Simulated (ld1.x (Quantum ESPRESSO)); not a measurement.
Building the RRKJ potential for Hf (Z = 72) (LDA (PZ), fully relativistic).

| Item | Value |
| --- | --- |
| Element | hafnium (Hf) |
| Generator | ld1.x (Quantum ESPRESSO) 7.5 |
| Type | norm-conserving RRKJ (Kleinman–Bylander form) |
| Functional | LDA (PZ) |
| Relativity | fully relativistic |
| Frozen core | [Kr] 4d10 4f14 |
| Valence charge | 12 |
| Reference configuration | 5s2 5p6 5d2 6s2 6p0 |
| Partial waves | 5p (bound): rc 1.85 bohr; 5d (bound): rc 2.50 bohr; 5s (bound): rc 1.25 bohr |
| Local potential | the s channel |
| Core correction | Bessel-smoothed model core, default radius (core density twice the valence density) |
| rho0 | 0.02 |

Open shells are filled in proportion to 2j + 1 (rel_dist='average').

Occupied shells without a wave of their own: 6s. They enter only through the test configuration that unscreens the potential, and ld1.x also counts them in the model core charge.

All-electron outer shells of the reference configuration (LDA (PZ), scalar-relativistic, ld1.x):

| shell | level (eV) | outermost node (bohr) | outermost maximum (bohr) |
| --- | --- | --- | --- |
| 4d | -206.47 | 0.23 | 0.47 |
| 5s | -67.17 | 0.55 | 1.01 |
| 5p | -35.71 | 0.60 | 1.16 |
| 4f | -17.03 | – | 0.45 |
| 6s | -5.27 | 1.37 | 2.89 |
| 5d | -2.87 | 0.67 | 1.71 |
| 6p | -1.47 | 1.66 | 4.05 |

**Question.** Does the generator finish with these settings?

**Answer.** Yes, a potential is produced.

**Question.** What does a ghost test show?

**Answer.** Ghost state, extra bound levels that the all-electron valence spectrum of the same l lacks: p1/2 at -35.8 eV. A true bound ghost makes a file unfit for plane-wave use. The logarithmic derivative shows an extra or strongly shifted pseudo pole above the reference energy (p1/2 near -2.63 Ry).

Its largest configuration-test error is -1358 meV (5s2 5p6 5d1 6s0 6p0), which is poor. 3 of 7 tests not solved or not reliable.

ld1.x takes every shell without a wave as core, so the model core holds the 6s electrons as well and exchange and correlation see them twice. This cancels in the reference configuration, but the file is broken for other ones, and its errors say nothing about a proper core correction.

Time and hardware: the calculation behind this took 2.9 s on one thread (processor not recorded).
